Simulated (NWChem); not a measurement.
```json
[
 {"": "A", "SMILES": "C#CB(Cl)Cl", "formula": "C2HBCl2", "geometry optimised at": "PBE0/def2-SVP"},
 {"": "B", "SMILES": "N[SiH2][SiH2]N", "formula": "Si2N2H8", "geometry optimised at": "PBE0/def2-SVP"},
 {"": "C", "SMILES": "[NH2][Mo](=[O])(=[O])[OH]", "formula": "MoNH3O3", "geometry optimised at": "PBE0/def2-SVP"},
 {"": "D", "SMILES": "[NH]=[Ta]([OH])([OH])[Cl]", "formula": "TaNH3O2Cl", "geometry optimised at": "PBE-D3(BJ)/def2-SVP"}
]
```

**Question.** Rank by dipole moment, lowest first, as NWChem gives it at SCAN/def2-SVP; def2 core potentials past Kr. Flexible species stand in one conformer each, which need not be the lowest.

**Answer.** A (1.63 D), B (2.18 D), C (2.75 D), D (3.32 D)
